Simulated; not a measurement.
Dispersion coefficients C6 (hartree bohr^6) between ground-configuration atoms and ions, from the Casimir-Polder integral (3/pi) of alpha_A(iw) alpha_B(iw). Calculated with a radial shooting solver on a logarithmic mesh with Libxc functionals: scalar-relativistic Kohn-Sham, LDA (Slater exchange, Perdew-Wang correlation), spin-polarised, spherical densities, finite nucleus; open shells are filled with parallel spins first (spin-orbit coupling, left out, can overturn this in heavy ions); Fermi nuclear charge, rms radius of each element as measured or else 0.836 A^(1/3) + 0.57 fm. Response by self-consistent Sternheimer equations with the Hartree and adiabatic LDA kernel, the relativistic mass of each level held fixed and spin-orbit coupling left out. For heavy and open-shell atoms this level of theory can miss by tens of per cent.

\begin{tabular}{lrrrrrrr}
C6 & Pt2+ & Tl+ & Br+ & Er & Cr3+ & As2+ & Lr \\ \hline
Pt2+ & 64.06 &  &  &  &  &  &  \\
Tl+ & 98.10 & 155.7 &  &  &  &  &  \\
Br+ & 69.36 & 110.0 & 78.22 &  &  &  &  \\
Er & 253.8 & 449.3 & 308.7 & 1885 &  &  &  \\
Cr3+ & 18.55 & 27.37 & 19.23 & 63.85 & 5.609 &  &  \\
As2+ & 51.11 & 81.57 & 57.84 & 234.6 & 14.12 & 42.89 &  \\
Lr & 294.7 & 519.5 & 357.0 & 2176 & 74.55 & 271.2 & 2520 \\
\end{tabular}

Static polarisabilities (bohr^3): Pt2+ ([Xe] 4f14 5d8) 9.726, Tl+ ([Hg]) 19.33, Br+ ([Ar] 3d10 4s2 4p4) 12.58, Er ([Xe] 4f12 6s2) 134.7, Cr3+ ([Ar] 3d3) 2.209, As2+ ([Ar] 3d10 4s2 4p1) 9.827, Lr ([Rn] 5f14 7s2 7p1) 169.4. The combination rule 2 Ca Cb / ((alpha_b/alpha_a) Ca + (alpha_a/alpha_b) Cb) gives 475.2 for Lr-Tl+, against 519.5 from the integral.

Timing: 7 timed runs behind this took 0.52 to 4.2 s of wall time each (median 1.6 s), on one thread (processor not recorded).
